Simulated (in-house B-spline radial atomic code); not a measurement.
**The uranium ion U⁷⁺: [Xe] 4f14 5d10 6s2 6p5**

Method: Dirac-Kohn-Sham BP86, spherical fractional occupations, Fermi nucleus of rms radius 5.8571 fm. Calculated with a B-spline radial code for spherical atoms.

Screening seen three ways: the hydrogenic charge with the same mean radius, Z_r = [3n² - l(l+1)]/(2<r>), the one with the same energy, Z_e = n√(-2ε), and Slater's rules. Values are occupation-weighted means over j. An effective charge above Z reflects the relativistic contraction of the inner shells.

```tsv
shell	electrons	ε (eV)	<r> (bohr)	Z_r	Z_e	Slater
1s	2	-115750	0.01366	109.80	92.24	91.70
2s	2	-21695	0.05655	106.10	79.86	87.85
2p	6	-18395	0.05258	95.09	73.54	87.85
3s	2	-5546.7	0.1472	91.70	60.57	80.75
3p	6	-4613.2	0.1505	83.06	55.24	80.75
3d	10	-3655.6	0.1383	75.91	49.17	70.85
4s	2	-1482.2	0.3201	74.99	41.75	64.25
4p	6	-1172.1	0.3426	67.14	37.13	64.25
4d	10	-818.01	0.3581	58.65	31.02	52.85
4f	14	-463.87	0.3548	50.73	23.36	41.45
5s	2	-399.87	0.666	56.31	27.11	34.35
5p	6	-301.97	0.7428	49.14	23.56	34.35
5d	10	-187.82	0.8688	39.71	18.58	20.85
6s	2	-128.59	1.381	39.10	18.45	14.60
6p	5	-100.5	1.591	33.32	16.31	14.60
```

The least bound orbital is 6p3/2 at -96.46 eV, and it is also the most diffuse (<r> = 1.641 bohr).

Spin-orbit splittings of the orbital energies (j = l + 1/2 above j = l - 1/2 when positive): 2p 3828 eV, 3p 881.8 eV, 3d 178.9 eV, 4p 230 eV, 4d 42.33 eV, 4f 11.04 eV, 5p 55.04 eV, 5d 8.381 eV, 6p 12.13 eV.

For the 1s electron the small component carries 12.7 % of the norm, the zero-frequency Breit interaction raises the level by 511.3 eV, self-energy by 350.4 eV, and vacuum polarisation lowers it by 87.3 eV.

The calculation behind this took 1.9 s (wall time) on one thread (processor not recorded).
